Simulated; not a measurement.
`CC[N]([GeH3])[SiH2]Cl` + `C[SiH](N)Cl` → `C[SiH](Cl)N[SiH2]Cl` + `CC[NH][GeH3]`  (ligand exchange at the Si–N bond)

Computed with an electronic-structure code on PBE0-D4/def2-TZVP structures; ΔE is electronic, products minus reactants. CCSD(T)/CBS adds triple-zeta CCSD(T) − MP2 to the extrapolated MP2 energy (def2 sets, frozen cores). Functionals use def2-TZVPP. B3LYP here is the variant with VWN-RPA as its local correlation; programs differ in this. For Ge outer-core shells are correlated without core-valence functions, which leaves a few kJ/mol of doubt a bond. Scalar relativity is left out up to krypton. Each species was taken in one conformer, which may not be the lowest.

```
             level  ΔE (kJ/mol)  difference from CCSD(T)/CBS
            PBE-D4          8.6                         -0.8
         r2SCAN-D4          6.7                         -2.7
           PBE0-D4          7.6                         -1.8
          B3LYP-D4          8.1                         -1.3
               PBE          5.3                         -4.1
            r2SCAN          5.9                         -3.5
              PBE0          4.7                         -4.7
             B3LYP          2.7                         -6.7
     HF/def2-TZVPP         -1.5                        -10.9
    MP2/def2-TZVPP         11.6                          2.2
SCS-MP2/def2-TZVPP          9.2                         -0.2
   CCSD/def2-TZVPP          7.7                         -1.7
CCSD(T)/def2-TZVPP          9.6                          0.2
    MP2/def2-QZVPP         11.4                          2.0
     MP2/CBS(def2)         11.4                          2.0
    CCSD/CBS(def2)          7.5                         -1.9
       CCSD(T)/CBS          9.4                            0
```

Largest T1 diagnostic among the species: 0.011.

In def2-TZVPP, CCSD(T) changes the Hartree–Fock value by +11.1 kJ/mol (the triples alone add +1.8 kJ/mol) and MP2 changes it by +13.2 kJ/mol. The D4 term adds +5.3 kJ/mol with B3LYP and +2.9 kJ/mol with PBE0; it sums over pairs of atoms, weighted by their polarisabilities, and B3LYP, whose exchange is more repulsive, gets the larger term.

CCSD(T)/CBS has its own doubt, a few kJ/mol and more with outer-core shells, so smaller differences from it don't rank the levels.

Wall times of runs on species here (10 to 16 atoms): PBE-D4/def2-TZVPP single point (4 runs), 1.8 to 5.5 s each on 2 to 3 threads, plus one NVIDIA H100 GPU for 2 of the runs; r2SCAN-D4/def2-TZVPP single point (4 runs), 2.1 to 9.5 s each on 2 to 3 threads, plus one NVIDIA H100 GPU for 2 of the runs; CCSD(T)/def2-TZVPP single point (4 runs), 6 to 7 s each on one NVIDIA H100 GPU, with 2 to 3 threads; PBE0-D4/def2-TZVP vibrational analysis (3 runs), 75 s to 1.8 min each on one NVIDIA H100 GPU, with 2 to 3 threads. The processor was AMD EPYC 7R13 (where recorded). Some hosts and some GPUs were shared with other jobs. The program was a development build.
